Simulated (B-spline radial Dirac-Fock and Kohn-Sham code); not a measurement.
**Electron momentum distribution of No³¹⁺: Compton profiles**

System: nobelium as No³¹⁺ in the configuration [Xe] 4f14 5d3.

Level of theory: the impulse approximation on relativistic Hartree-Fock (Dirac-Fock) wave functions, averaged over the configuration; a radial finite-basis atomic code. pz is in atomic units of momentum; subshell profiles are per electron, for a selection of subshells; open shells are spread over both j values by their weights.

| pz | J total | J 3s1/2 | J 4p3/2 | J 5p3/2 | J 5d5/2 |
| --- | --- | --- | --- | --- | --- |
| 0 | 3.612 | 0.0498 | 0.0673 | 0.123 | 0.0980 |
| 0.4 | 3.601 | 0.0497 | 0.0673 | 0.123 | 0.0980 |
| 0.5 | 3.594 | 0.0497 | 0.0673 | 0.123 | 0.0980 |
| 0.6 | 3.586 | 0.0496 | 0.0673 | 0.122 | 0.0980 |
| 0.8 | 3.566 | 0.0494 | 0.0673 | 0.122 | 0.0980 |
| 1 | 3.539 | 0.0492 | 0.0673 | 0.121 | 0.0980 |
| 1.2 | 3.505 | 0.0489 | 0.0672 | 0.120 | 0.0979 |
| 1.4 | 3.465 | 0.0486 | 0.0671 | 0.118 | 0.0977 |
| 1.6 | 3.418 | 0.0483 | 0.0669 | 0.115 | 0.0974 |
| 1.8 | 3.364 | 0.0479 | 0.0666 | 0.111 | 0.0968 |
| 2 | 3.304 | 0.0474 | 0.0663 | 0.106 | 0.0959 |
| 2.5 | 3.130 | 0.0462 | 0.0650 | 0.0911 | 0.0918 |
| 3 | 2.934 | 0.0446 | 0.0629 | 0.0725 | 0.0843 |
| 4 | 2.537 | 0.0410 | 0.0561 | 0.0377 | 0.0603 |
| 5 | 2.212 | 0.0368 | 0.0464 | 0.0187 | 0.0340 |
| 7 | 1.763 | 0.0277 | 0.0251 | 0.0134 | 0.00914 |
| 10 | 1.199 | 0.0156 | 0.00774 | 0.00639 | 0.00703 |
| 15 | 0.6211 | 0.00548 | 0.00527 | 0.00159 | 0.00161 |
| 20 | 0.3630 | 0.00381 | 0.00299 | 0.00114 | 0.000611 |
| 30 | 0.1501 | 0.00300 | 0.000443 | 0.000151 | 0.000415 |
| 40 | 0.07427 | 0.00119 | 0.000369 | 0.000111 | 0.000141 |
| 60 | 0.02509 | 0.000144 | 0.000160 | 5.05e-05 | 1.33e-05 |
| 100 | 0.006322 | 9.80e-05 | 1.51e-05 | 4.76e-06 | < 1e-6 |

J(0) = 3.612. The 5p3/2 subshell gives the largest part, 14 %.

Mean momentum ⟨p⟩ by subshell (a.u.): 1s1/2 138, 2s1/2 48.9, 2p1/2 62.8, 2p3/2 46.7, 3s1/2 23.7, 3p1/2 28.1, 3p3/2 23.3, 3d3/2 28.0, 3d5/2 26.7, 4s1/2 12.9, 4p1/2 14.5, 4p3/2 12.6, 4d3/2 14.2, 4d5/2 13.7, 4f5/2 15.3, 4f7/2 15.0, 5s1/2 7.29, 5p1/2 7.94, 5p3/2 7.18, 5d3/2 7.77, 5d5/2 7.57.

Values without a named source are computed, but for edge energies of neutral atoms, which are taken from tables.
